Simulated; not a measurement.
All-electron atom: Dy4+ in [Xe] 4f6 5d2 (not the ground configuration). All-electron calculation, Dirac Kohn-Sham, LDA (Slater exchange, VWN5 correlation), spin-unpolarised, spherical densities, finite nucleus; open shells fill j = l - 1/2 first; Fermi nuclear charge, rms radius 5.2218 fm. Program: a radial shooting solver on a logarithmic mesh with Libxc functionals.

Normalised radial functions P(r) = r R(r) (large component), r in bohr:

| r | 5p1/2 | 5p3/2 |
|---|---|---|
| 0.001015 | 0.0039 | 0.0008 |
| 0.001163 | 0.0046 | 0.0010 |
| 0.001343 | 0.0054 | 0.0014 |
| 0.001551 | 0.0064 | 0.0018 |
| 0.001792 | 0.0076 | 0.0023 |
| 0.002053 | 0.0090 | 0.0030 |
| 0.002371 | 0.0108 | 0.0039 |
| 0.002738 | 0.0129 | 0.0051 |
| 0.003162 | 0.0156 | 0.0067 |
| 0.003622 | 0.0187 | 0.0086 |
| 0.004183 | 0.0226 | 0.0112 |
| 0.004831 | 0.0274 | 0.0145 |
| 0.00558 | 0.0334 | 0.0186 |
| 0.006393 | 0.0401 | 0.0236 |
| 0.007383 | 0.0487 | 0.0302 |
| 0.008526 | 0.0591 | 0.0384 |
| 0.009847 | 0.0716 | 0.0486 |
| 0.01128 | 0.0854 | 0.0602 |
| 0.01303 | 0.1023 | 0.0750 |
| 0.01505 | 0.1218 | 0.0926 |
| 0.01738 | 0.1436 | 0.1129 |
| 0.02007 | 0.1673 | 0.1358 |
| 0.02299 | 0.1906 | 0.1593 |
| 0.02655 | 0.2149 | 0.1853 |
| 0.03067 | 0.2367 | 0.2105 |
| 0.03541 | 0.2530 | 0.2324 |
| 0.04057 | 0.2600 | 0.2470 |
| 0.04686 | 0.2544 | 0.2519 |
| 0.05412 | 0.2309 | 0.2412 |
| 0.0625 | 0.1856 | 0.2102 |
| 0.0716 | 0.1209 | 0.1592 |
| 0.08269 | 0.0302 | 0.0813 |
| 0.0955 | -0.0777 | -0.0180 |
| 0.1103 | -0.1911 | -0.1296 |
| 0.1264 | -0.2873 | -0.2326 |
| 0.1459 | -0.3566 | -0.3192 |
| 0.1685 | -0.3702 | -0.3598 |
| 0.1946 | -0.3114 | -0.3342 |
| 0.223 | -0.1856 | -0.2400 |
| 0.2575 | 0.0081 | -0.0723 |
| 0.2974 | 0.2293 | 0.1386 |
| 0.3435 | 0.4259 | 0.3462 |
| 0.3967 | 0.5408 | 0.4944 |
| 0.4545 | 0.5336 | 0.5343 |
| 0.5249 | 0.3871 | 0.4437 |
| 0.6061 | 0.1169 | 0.2221 |
| 0.7 | -0.2251 | -0.0908 |
| 0.802 | -0.5502 | -0.4127 |
| 0.9262 | -0.8298 | -0.7146 |
| 1.07 | -0.9935 | -0.9202 |
| 1.235 | -1.0222 | -0.9984 |
| 1.415 | -0.9378 | -0.9566 |
| 1.635 | -0.7676 | -0.8176 |
| 1.888 | -0.5626 | -0.6259 |
| 2.18 | -0.3676 | -0.4278 |
| 2.498 | -0.2195 | -0.2673 |
| 2.885 | -0.1112 | -0.1427 |
| 3.331 | -0.0483 | -0.0656 |
| 3.847 | -0.0176 | -0.0255 |
| 4.408 | -0.0056 | -0.0087 |
| 5.09 | -0.0014 | -0.0023 |
| 5.879 | -0.0003 | -0.0005 |

5p1/2: eigenvalue -80.895 eV, 3 radial nodes at r = 0.0862, 0.256, 0.638 bohr, <r> = 1.32 bohr, 90 % of the charge inside 1.90 bohr. 5p3/2: eigenvalue -74.454 eV, 3 radial nodes at r = 0.0932, 0.271, 0.673 bohr, <r> = 1.39 bohr, 90 % of the charge inside 2.01 bohr.

Time and hardware: the run behind this needed 0.21 s (wall time) on one thread (processor not recorded).
